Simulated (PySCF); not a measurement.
Metal–ligand bonds in Zn(Cl)1–Y. Isolated molecules, 0 K electronic values unless said otherwise. One relaxed conformer stands for each flexible species; it need not be the lowest. Multiplicities are imposed; where one is given, others were not computed. Strings in code marks are SMILES.

The LUMO from two functionals at the same geometries (r2SCAN-D4/def2-SVP), both in PySCF: PBE-D3(BJ)/def2-TZVP and B3LYP-D3(BJ)/def2-TZVP. B3LYP has the VWN-RPA correlation part, as in Gaussian. 

```json
[
 {"species": "Y = Br ([Zn(Cl)(Br)])", "PBE-D3(BJ)/def2-TZVP (eV)": "-2.62"},
 {"species": "Y = OH ([Zn(Cl)(OH)])", "PBE-D3(BJ)/def2-TZVP (eV)": "-2.28"},
 {"species": "Y = NH2 ([Zn(Cl)(NH2)])", "PBE-D3(BJ)/def2-TZVP (eV)": "-1.80"},
 {"species": "Y = OCH3", "PBE-D3(BJ)/def2-TZVP (eV)": "-2.24"}
]
```

### Question
What does B3LYP-D3(BJ)/def2-TZVP give for each?

### Answer

- Y = Br ([Zn(Cl)(Br)]): -2.04
- Y = OH ([Zn(Cl)(OH)]): -1.73
- Y = NH2 ([Zn(Cl)(NH2)]): -1.27
- Y = OCH3: -1.66
Over these rows, drawn at random from the members with no instability flagged (it was tested for open shells, ions and some series alone), PBE minus B3LYP-D3(BJ): mean -0.56 eV, from -0.58 eV to -0.53 eV.
